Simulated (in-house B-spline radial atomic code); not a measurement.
# RPA and G0W0 on r2SCAN: the californium ion Cf⁵⁺

Configuration [Rn] 5f7, highest spin, mean-field start r2SCAN. Computed with an all-electron radial atomic-structure program (B-spline basis): all electrons, scalar-relativistic (spin-free one-electron X2C), finite nucleus, each spin shell either full or empty, empty states to l = 9 with an (l + 1/2)⁻⁴ tail; G0W0 by contour deformation at full frequency.

Without the two-electron picture change, the correlation of inner shells comes somewhat too large for so heavy an element.

Command:
```bash
python run_gw.py task.json out
```
Settings (radii: box in bohr, nucleus in fm):
```
Z                        98
electrons                93
configuration            [Rn] 5f7
hamiltonian              x2c
method                   r2scan
lmax                     9
rms_radius               5.84348
spin_polarised           True
box_radius               10.43
intervals                66
```

Cost of the run: 9 s on 1 thread of Arm Neoverse V2, with other jobs on the host.

Energies (hartree):

| term | value |
| --- | --- |
| mean-field total | -32950.90632 |
| Hartree-Fock functional on these orbitals | -32942.17454 |
| direct second order | -9.8461 |
| second-order exchange | 2.4271 |
| SOSEX correction | 2.2929 |

Task: What is the RPA correlation energy, and what remains with SOSEX?

Result: RPA gives -8.714 hartree (-2.55 eV per electron); RPA + SOSEX gives -6.4211, and the second-order doubles -7.419 hartree (no singles). SOSEX takes back 26 % of the RPA value.

Quasi-particle levels (eV):

```csv
level,occupied,mean field,Σx - vxc,Σc,QP weight,G0W0
5f up,yes,-68.57,-9.39,?,?,?
6p down,yes,-79.58,-5.63,-1.23,0.940,-86.44
5f down,no,-62.04,13.78,-6.49,0.932,-54.75
```

G0W0 = mean field + (Σx - vxc) + Σc, with Σc (partial-wave tail included) taken at the quasi-particle energy. Only the outer levels were computed. Levels of low weight are left out.

Task: Where does G0W0 put 5f up?

Result: At -77.13 eV, with Σc = 0.83 eV and a quasi-particle weight of 0.929. The tabulated removal energy is 75 ± 2 eV (NIST, tabulated theory); the calculation leaves out spin-orbit coupling, Breit and QED terms, and what these don't explain is the method's own error.
